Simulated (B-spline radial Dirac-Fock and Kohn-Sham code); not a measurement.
# Fm²⁺: non-radiative channels of the N2 vacancy

System: the Fm²⁺ ion in the configuration [Rn] 5f12, inside a Watson sphere of charge -2 and radius 2.2 Å (a model of the Madelung potential; inside it an electron's potential energy is raised by 13.1 eV).

Input of the calculation (task.json; shells as n, l, electrons):

```json
{"items": [{
  "Z": 100,
  "q": 2,
  "cfg": [[1, 0, 2], [2, 0, 2], [2, 1, 6], [3, 0, 2], [3, 1, 6], [3, 2, 10], [4, 0, 2], [4, 1, 6], [4, 2, 10], [4, 3, 14], [5, 0, 2], [5, 1, 6], [5, 2, 10], [5, 3, 12], [6, 0, 2], [6, 1, 6]],
  "A": 257,
  "rrms": 5.8852,
  "watson": [-2, 2.2],
  "do": ["binding", "quiet", "decay"],
  "holes": ["K", "L1", "L2", "L3", "M1", "M2", "M3", "M4", "M5", "N1", "N2", "N3", "N4", "N5", "N6", "N7"]
}]}
```

Launch: `python xray_run.py task.json out`

The computed values come from a radial atomic solver: independent-particle rates on relativistic LDA orbitals of the hole state (multipoles up to L = 3, Coulomb Auger matrix elements, transition energies from Dirac-Fock). Kinetic energies are configuration averages from the vacuum level; the two-hole energies are estimated from single-hole states.

```
transition  kinetic energy (eV)  width (meV)  share (%)
   N2-N4N6                    –          546        4.4
   N2-N4N7                    –         1890       15.3
   N2-N5N6                    –         1000        8.2
   N2-N4O1                198.9          733        6.0
   N2-N4O2                283.4          614        5.0
   N2-N5O2                349.5          502        4.1
   N2-N4O3                380.4          640        5.2
   N2-N4O5                520.3          451        3.7
   N2-N6O2                    –          429        3.5
   N2-N7O2                    –          647        5.3
```

A dash stands for an energy that rests on an unreliable hole state.

Coster-Kronig rates are the weakest part of this model and often come out 1.5 to 2.5 times too large. Super-Coster-Kronig decay this fast strains the one-particle picture, and such widths tend to come out too large. The listed channels hold 61 % of the non-radiative rate. Summed by principal shells, of 12.3 eV in all: NNO 56.9 %, NNN 32.3 %, NNP 5.5 %, NOO 4.5 %, NOP 0.7 %.
